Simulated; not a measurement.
Computed with an electronic-structure code on PBE0-D4/def2-TZVP structures; ΔE is electronic, products minus reactants. CCSD(T)/CBS is the MP2 limit (def2-TZVPP, def2-QZVPP) plus CCSD(T) − MP2 in def2-TZVPP, frozen cores. Functionals use def2-TZVPP. B3LYP here is the variant with VWN-RPA as its local correlation; programs differ in this. Elements past krypton have def2 core potentials. For Te outer-core shells are correlated without core-valence functions, which leaves a few kJ/mol of doubt a bond. One conformer a species, not always the lowest.

`C=CCCCl` + H₂Te → `ClC[TeH]` + `C=CC`  (substitution at a C–C bond)

```
             level  ΔE (kJ/mol)
       LDA (SPW92)         23.6
          B3LYP-D4         12.6
      CAM-B3LYP-D4         19.1
           ωB97M-V         17.6
          PBE-QIDH         17.3
             B3LYP         11.3
     HF/def2-TZVPP         22.3
CCSD(T)/def2-TZVPP         18.1
```

What does CCSD(T)/CBS give? (An estimate is asked.)

Computed: +11.5 kJ/mol. The listed levels differ from it by 12.1, 1.1, 7.6, 6.1, 5.8, -0.2, 10.8, 6.6 kJ/mol.

Largest T1 diagnostic among the species: 0.010.

From PBE to PBE0 (25 % exact exchange), in def2-TZVPP and without D4, ΔE moves by +4.9 kJ/mol. At CCSD(T), def2-SVP lies +26.6 kJ/mol from the extrapolated value and def2-TZVPP +6.6 kJ/mol. Leaving LDA and LC-ωPBE aside and taking each functional with its dispersion term where it has one, the values, not all of them listed here, spread over 10.7 kJ/mol, from BLYP-D4 to CAM-B3LYP-D4. LDA lies +13.5 kJ/mol from PBE without D4.

CCSD(T)/CBS has its own doubt, a few kJ/mol and more with outer-core shells, so smaller differences from it don't rank the levels.

Wall times of runs on species here (3 to 12 atoms): BLYP-D4/def2-TZVPP single point (4 runs), 0.25 to 2.1 s each; PBE0-D4/def2-TZVPP single point (4 runs), 0.25 to 3 s each; LC-wPBE/def2-TZVPP single point (2 runs), 2.4 to 2.6 s each; B97M-V/def2-TZVPP single point (4 runs), 0.9 to 9 s each; PBE0-D4/def2-TZVP relaxation (4 runs), 1.4 to 27 s each; PBE0-D4/def2-TZVP vibrational analysis (4 runs), 1.5 s to 2.8 min each. They ran on 2 to 4 threads of Arm Neoverse V1 (where recorded). Some hosts were shared with other jobs. The program was a development build.
